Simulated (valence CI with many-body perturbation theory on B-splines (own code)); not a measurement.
# From CI to CI+MBPT in Mt XXVIII

Computed by valence CI with perturbative core correlation (CI+MBPT): four valence electrons over a frozen Dirac-Fock core [Xe] 4f14 5d10, radial functions for each j: 8 s, 8 p, 9 d, 9 f, 6 g, 3 h, 2 i, with the one-electron correlation potential Σ1 (screened to all orders), the two-electron term Σ2, the three-electron term Σ3, Breit, model QED; selected single and double excitations, second order for the rest, scaled by the run's own slope (own B-spline code, finite nucleus).

The last digits are not significant, and no measured levels were compared; by estimate large intervals hold to a few tenths of a per cent, small ones and those within an open d or f shell to about a per cent. Core correlation moves these levels by up to 19000 cm⁻¹, and in measured spectra 5 to 20 % of such shifts remained as error; rates that hang on mixing are uncertain with them. The start configuration was taken from a lighter ion of the sequence.

Each rung adds one term. CI alone is the Dirac-Coulomb CI over the frozen core; QED comes last and gives the full result, which names the levels. Energies are above (5f5/2^3 6s) J=4 on the same rung, in eV. A blank means that the level has no clear partner on that rung.

Levels are named by their leading jj configuration (3d3/2^4 stands for four electrons in 3d with j = 3/2), which in mixed levels can hold well under half, so a name can repeat and another be missing. Letters in brackets count levels of one name in rising energy.

```tsv
Level	CI alone	+ Σ1	+ Σ2	+ Σ3	+ Breit	Full
(5f5/2^4) J=4		4.345	2.204	2.147	1.702	1.087
(5f5/2^3 6s) J=5	1.329	1.333	1.476	1.458	1.443	1.441
(5f5/2^3 6s) J=1	3.431	3.440	3.358	3.374	3.405	3.405
(5f5/2^4) J=2		6.746	4.317	4.296	4.013	3.443
(5f5/2^3 6s) J=2 [a]	3.972	3.982	3.966	3.985	4.011	4.011
(5f5/2^2 6s^2) J=4		1.725	3.839	3.788	4.241	4.847
(5f5/2^3 6s) J=2 [b]	5.349	5.368	5.214	5.227	5.251	5.253
(5f5/2^3 6s) J=3	6.129	6.154	6.096	6.100	6.112	6.114
(5f5/2^3 5f7/2) J=5 [a]			7.828	7.762	7.001	6.352
(5f5/2^2 5f7/2 6s) J=6 [a]	6.428	6.582	6.790	6.790	6.601	6.628
(5f5/2^2 6s^2) J=2		3.582	5.816	5.773	6.123	6.687
(5f5/2^2 5f7/2 6s) J=5 [a]	6.854	6.991	7.155	7.139	6.979	7.001
(5f5/2^3 5f7/2) J=4 [a]	10.576	11.021	9.402	9.332	8.599	7.952
(5f5/2^4) J=0			8.579	8.575	8.450	8.038
(5f5/2^3 5f7/2) J=1 [a]	10.752	11.245	9.697	9.667	8.927	8.265
(5f5/2^2 5f7/2 6s) J=4 [a]	8.270	8.414	8.528	8.508	8.355	8.379
(5f5/2^3 5f7/2) J=6 [a]	11.088	11.558	10.053	9.970	9.142	8.486
(5f5/2^2 5f7/2 6s) J=2 [a]	8.590	8.745	8.818	8.859	8.726	8.752
(5f5/2^2 5f7/2 6s) J=3 [a]	8.788	8.941	8.987	8.985	8.840	8.866
(5f5/2^3 5f7/2) J=3 [a]	11.639	12.116	10.268	10.239	9.622	9.003
(5f5/2^2 5f7/2 6s) J=5 [b]	8.850	8.998	9.243	9.207	9.036	9.058
(5f5/2^3 5f7/2) J=7	11.901	12.403	10.698	10.605	9.764	9.103
(5f5/2^3 5f7/2) J=2 [a]	11.724		10.619	10.571	9.821	9.161
(5f5/2^2 5f7/2 6s) J=7 [a]	9.192	9.373	9.490	9.488	9.248	9.278
(5f5/2^3 5f7/2) J=3 [b]	12.066	12.545	10.737	10.692	9.997	9.363
(5f5/2^3 5f7/2) J=8	12.393	12.889	11.099	11.016	10.159	9.497
(5f5/2^3 5f7/2) J=2 [b]			11.466	11.368	10.639	9.997
(5f5/2^2 5f7/2 6s) J=1 [a]	9.991	10.139	10.178	10.217	10.098	10.122
(5f5/2^2 5f7/2 6s) J=6 [b]	10.202	10.356	10.371	10.348	10.147	10.170
(5f5/2^2 5f7/2 6s) J=4 [b]	10.099	10.261	10.437	10.412	10.241	10.267
(5f5/2^2 5f7/2 6s) J=2 [b]	10.211	10.361	10.442	10.461	10.329	10.352
```

**Question.** How does the ionisation energy move along the ladder, and which term matters most?

**Answer.** CI alone 697.15, + Σ1 700.40, + Σ2 702.32, + Σ3 702.17, + Breit 701.43, + QED 700.83 eV. The largest step is Σ1, 3.25 eV.

The calculation behind this took 7 min of wall time on one thread of Intel Xeon at 2.3 GHz. The host was shared, so the time is rough.
